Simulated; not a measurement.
Input (B3LYP/def2-TZVPD):

Input:
```yaml
crystal:
  periodic: [false, false, false]
  atoms:
    - {symbol: Os, position_ang: [0.07187706, -0.04944983, 0.07858670]}
    - {symbol: O, position_ang: [0.86079507, 0.45322953, -1.33546470]}
    - {symbol: O, position_ang: [-1.54362716, 0.01654383, 0.58889100]}
basis:
  gaussian:
    orbitals: def2-TZVPD
hamiltonian:
  xc: {name: B3LYP}
total_charge: 1
magnetization: {spin_polarized: true, initial_magnetization: 3}
```

Output:

```
Functional definition: B3LYP
integrals: 0.04 GiB planned
780 factors; their error is unknown
mean field: 0.49 GiB planned
mean field evaluation 1: about -6520.8676 eV, gradient 9.5e1 eV
mean field evaluation 2: about -6235.6175 eV, gradient 2.4e2 eV
mean field evaluation 4: about -6552.2135 eV, gradient 1.4e1 eV
mean field evaluation 8: about -6552.9558 eV, gradient 6.6e-2 eV
mean field evaluation 16: about -6552.9790 eV, gradient 9.7e-4 eV
mean field evaluation 32: about -6552.3195 eV, gradient 1.7e0 eV
mean field -6552.97899776 eV, -240.8175363991 hartree, gradient 5.5e-5 eV, S^2 3.755608; 4 other end points of the search recorded, 0 dependent functions left out
reference -6552.97922368 eV, -240.8175447014 hartree; 17, 14 occupied and 106, 109 virtual orbitals, 780 factors
Total energy: -6552.97922368 eV, -240.8175447014 hartree
```

This state (charge 1, quartet) is run at the relaxed geometry of the species with charge 0 and multiplicity 3.
